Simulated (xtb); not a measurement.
Sn(Me)2(OH)(NMe2) (C4H13NOSn), SMILES [CH3][Sn]([CH3])([N](C)C)[OH]. All values are semi-empirical tight-binding results from xtb (GFN2-xTB unless named), good for trends rather than for accurate numbers. Coordinates come from a GFN2-xTB optimisation. Other conformers were not sampled.

Optimised geometry:

Bond lengths (Å): C1–N2 1.444, C1–H8 1.087, C1–H9 1.097, C1–H10 1.093, N2–C3 1.444, N2–Sn4 2.108, C3–H11 1.098, C3–H12 1.088, C3–H13 1.093, Sn4–C5 2.213, Sn4–C6 2.203, Sn4–O7 1.986, C5–H14 1.085, C5–H15 1.083, C5–H16 1.085, C6–H17 1.085, C6–H18 1.083, C6–H19 1.083, O7–H20 0.956. Bond angles (°): N2–C1–H8 110.1, N2–C1–H9 113.1, N2–C1–H10 108.5, H8–C1–H9 108.9, H8–C1–H10 108.3, H9–C1–H10 107.8, C1–N2–C3 110.3, C1–N2–Sn4 116.7, C3–N2–Sn4 116.2, N2–C3–H11 113.0, N2–C3–H12 109.8, N2–C3–H13 108.7, H11–C3–H12 109.0, H11–C3–H13 107.9, H12–C3–H13 108.4, N2–Sn4–C5 119.7, N2–Sn4–C6 106.9, N2–Sn4–O7 101.7, C5–Sn4–C6 119.1, C5–Sn4–O7 100.8, C6–Sn4–O7 105.9, Sn4–C5–H14 110.5, Sn4–C5–H15 107.6, Sn4–C5–H16 109.1, H14–C5–H15 110.2, H14–C5–H16 110.0, H15–C5–H16 109.4, Sn4–C6–H17 109.3, Sn4–C6–H18 111.2, Sn4–C6–H19 107.9, H17–C6–H18 109.6, H17–C6–H19 109.4, H18–C6–H19 109.4, Sn4–O7–H20 114.8.
Charge 0, spin multiplicity 1.

For metal compounds this method's bond lengths and energies can be far off.

```
Item                                            Value
-------------------------------------  --------------
orbital gap                                   2.63 eV
zero-point energy                      101.3 kcal/mol
G − E(el) at 298.15 K (modified RRHO)   76.1 kcal/mol
```

Task: Give the atomic charges and the Wiberg bond orders between heavy atoms. (The exact figures need the calculation; the answer reports its results.)

Result: charges (e) C1 -0.01, N2 -0.27, C3 -0.01, Sn4 0.31, C5 -0.15, C6 -0.15, O7 -0.52, H8 0.02, H9 0.00, H10 0.03, H11 0.00, H12 0.04, H13 0.03, H14 0.06, H15 0.07, H16 0.07, H17 0.07, H18 0.05, H19 0.06, H20 0.30. Bond orders C1–N2 1.04, N2–C3 1.04, N2–Sn4 0.72, Sn4–C5 0.65, Sn4–C6 0.66, Sn4–O7 0.94.
